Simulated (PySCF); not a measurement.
Identify the unknown among the candidates.

All candidates are C5H5NS.

* 1H NMR: chemical shifts (computed TMS as zero) by class: 7.81 (1 H), 7.40 (1 H), 7.10 (1 H), 7.08 (1 H), 6.93 (1 H) ppm [GIAO PBE0/pcSseg-1]
* 13C NMR: chemical shifts (computed TMS as zero) by class: 163.4 (1 C), 145.6 (1 C), 136.1 (1 C), 132.7 (1 C), 130.2 (1 C) ppm [GIAO PBE0/pcSseg-1]
* NMR, other nuclei: isotropic shieldings of nuclei other than C and H, by class: -109 (1 N), 330 (1 S) ppm [GIAO PBE0/pcSseg-1]
* Rotational structure: rotational constants A, B, C: 5.025, 1.994, 1.427 GHz [GFN2-xTB]
* Dipole: 0.90 D [PBE0/pcSseg-1]

Gas-phase values; electronic properties from PySCF, density fitting. Levels stand in brackets. One conformer (not necessarily the lowest) at the GFN2-xTB geometry, without solvent, vibrations or thermal averaging. NMR classes are plain means over equivalent atoms (diastereotopic ones count apart unless rotation or inversion swaps them), as if these changed places fast.

Question: Which candidate is it?
A. `C=Nc1cccs1`
B. `C=Cc1cncs1`
C. `C=Cc1cnsc1`

Answer: A. It is `C=Nc1cccs1`. Numbering: `[CH2:1]=[N:2][c:3]1[cH:4][cH:5][cH:6][s:7]1`. Its formula, C5H5NS, gives 4 degrees of unsaturation: 1 ring and 3 π bonds in the structure found (Kekulé form). 5 carbons fall into 5 classes; from least to most shielded: aromatic carbon bearing nitrogen [C3] (163.4 ppm), imine carbon [C1] (145.6 ppm), aromatic CH carbon [C4] (136.1 ppm), aromatic CH next to a ring sulfur [C6] (132.7 ppm), aromatic CH carbon [C5] (130.2 ppm). Hydrogen classes from least to most shielded: 1 H on an imine carbon, C1 (7.81 ppm), 1 H on an aromatic CH carbon, C4 (7.40 ppm), 1 H on an aromatic CH next to a ring sulfur, C6 (7.10 ppm), 1 H on an aromatic CH carbon, C5 (7.08 ppm), 1 H on an imine carbon, C1 (6.93 ppm). The other shieldings belong to: -109 ppm, imine nitrogen [N2]; 330 ppm, thiophene-type sulfur [S7]. The optimised geometry has point group Cs and is an asymmetric top.

The others, at the same levels:
- `C=Cc1cnsc1` fails: its computed 13C shifts are 156.8 (1 C), 155.4 (1 C), 141.5 (1 C), 135.6 (1 C), 120.7 (1 C) ppm, 1H shifts are 8.94 (1 H), 8.12 (1 H), 7.07 (1 H), 6.25 (1 H), 5.68 (1 H) ppm and rotational constant A is 7.135 GHz (against 5.025 GHz).
- `C=Cc1cncs1` fails: its computed 13C shifts are 154.7 (1 C), 150.4 (1 C), 145.9 (1 C), 135.5 (1 C), 123.2 (1 C) ppm and 1H shifts are 8.18 (1 H), 7.76 (1 H), 7.08 (1 H), 6.10 (1 H), 5.54 (1 H) ppm.

Each candidate is one conformer, not necessarily the lowest. The conformers computed, where there is a choice (atom-mapped SMILES and torsion angles):
- `[CH2:1]=[N:2][c:3]1[cH:4][cH:5][cH:6][s:7]1`: C1–N2–C3–C4 180°
- `[CH2:1]=[CH:2][c:3]1[cH:4][n:5][s:6][cH:7]1`: C1–C2–C3–C4 0°
- `[CH2:1]=[CH:2][c:3]1[cH:4][n:5][cH:6][s:7]1`: C1–C2–C3–C4 180°

Run times: 3 timed runs behind this (PBE0/pcSseg-1 NMR shielding; inputs of 12 atoms) took 15 to 27 s of wall time each, on one thread of Intel Xeon Platinum 8488C (where recorded). Some hosts were shared, so the times are rough.
